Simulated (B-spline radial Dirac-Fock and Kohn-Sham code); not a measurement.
## Form factor and incoherent scattering function of Ds⁹⁶⁺

System: Ds⁹⁶⁺, [Ne] 3s2 3p2 (predicted ground configuration).

Input file task.json (cfg lists n, l and occupation; rrms is the nuclear radius in fm):

```json
{"items": [{
  "Z": 110,
  "q": 96,
  "cfg": [[1, 0, 2], [2, 0, 2], [2, 1, 6], [3, 0, 2], [3, 1, 2]],
  "A": 282,
  "rrms": 6.0522,
  "do": ["scatter"],
  "s": [0.0, 0.07, 0.09, 0.11, 0.14, 0.18, 0.22, 0.28, 0.35, 0.43, 0.54, 0.68, 0.84, 1.06, 1.32, 1.65, 2.06, 2.58, 3.23, 4.04, 5.05, 6.31, 7.89],
  "pz": [0, 0.1, 0.2, 0.3, 0.4, 0.5, 0.6, 0.8, 1.0, 1.2, 1.4, 1.6, 1.8, 2.0, 2.5, 3.0, 4.0, 5.0, 7.0, 10.0, 15.0, 20.0, 30.0, 40.0, 60.0, 100.0],
  "hv_scatter": [1000, 8047.8, 10000, 17479.3, 20000, 30000, 100000, 1000000]
}]}
```

Command: `python xray_run.py task.json out`

Method: Dirac-Fock orbitals of the configuration average with a finite nucleus. Computed with a radial atomic solver. f₀ is the Fourier transform of the spherical electron density, S the Waller-Hartree incoherent function, and s = sin θ/λ.

```tsv
s (Å⁻¹)	f₀	S
0	14.000	0.000
0.07	13.997	0.003
0.09	13.996	0.006
0.11	13.994	0.008
0.14	13.990	0.014
0.18	13.983	0.022
0.22	13.975	0.034
0.28	13.960	0.054
0.35	13.937	0.085
0.43	13.905	0.127
0.54	13.851	0.199
0.68	13.766	0.312
0.84	13.646	0.470
1.06	13.444	0.729
1.32	13.156	1.090
1.65	12.726	1.609
2.06	12.115	2.308
2.58	11.268	3.204
3.23	10.187	4.243
4.04	8.937	5.335
5.05	7.648	6.418
6.31	6.450	7.499
7.89	5.346	8.626
```

f₀ starts at the number of electrons, 14, and has fallen to half at s ≈ 5.73 Å⁻¹. The sum of ⟨r²⟩ over the electrons is 0.06993 bohr².
